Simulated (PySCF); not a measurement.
Unrelated species, one level of theory. Computed, not measured: PySCF, TDDFT B3LYP/def2-SVPD, vertical, gas phase, core orbitals frozen in the response. Geometries: PBE0-D3(BJ)/def2-SVP; one conformer of each isolated species. Triplets are in the Tamm–Dancoff approximation. 'Strongest' means the level of largest summed f among the lowest 10 singlets; it needn't be the same kind of state in each. Relativistic effects are left out although some hold elements past zinc.

Question: Rank by computed lowest singlet excitation energy, lowest first.
A. `C[Se]C1=CC=CC=C1`
B. `O=c1ccscc1F`
C. `ClC(Cl)(Br)Br`
D. `NC[SiH]1C[SiH2]C1`

Answer: B (3.75 eV), A (4.39 eV), C (4.54 eV), D (5.77 eV).

```json
{"SMILES": "O=c1ccscc1F", "S1 (eV)": "3.75", "T1 (eV)": "3.07", "α (au)": "82.3", "strongest (eV)": "4.71", "gap (eV)": "4.82", "f (strongest)": "0.20", "S1 mainly": "H-1→L (99%)"}
{"SMILES": "C[Se]c1ccccc1", "S1 (eV)": "4.39", "T1 (eV)": "3.68", "α (au)": "112.9", "strongest (eV)": "4.75", "gap (eV)": "5.14", "f (strongest)": "0.23", "S1 mainly": "H→L (89%)"}
{"SMILES": "ClC(Cl)(Br)Br", "S1 (eV)": "4.54", "T1 (eV)": "4.05", "α (au)": "85.0", "strongest (eV)": "5.93", "gap (eV)": "5.65", "f (strongest)": "0.04", "S1 mainly": "H→L (99%)"}
{"SMILES": "NC[SiH]1C[SiH2]C1", "S1 (eV)": "5.77", "T1 (eV)": "5.56", "α (au)": "97.0", "strongest (eV)": "7.24", "gap (eV)": "6.72", "f (strongest)": "0.05", "S1 mainly": "H→L (86%)"}
```

H and L stand for HOMO and LUMO.

Mean S1 by what the SMILES shows (count): single bonds only 5.16 eV (2); an aromatic ring 4.07 eV (2).

Timing: 4 timed runs behind this (TDDFT B3LYP/def2-SVPD; inputs of 5 to 17 atoms) took 94 s to 4.2 min of wall time each, on one thread of Arm Neoverse N1 (where recorded). Some hosts were shared with other jobs, which can slow a run.
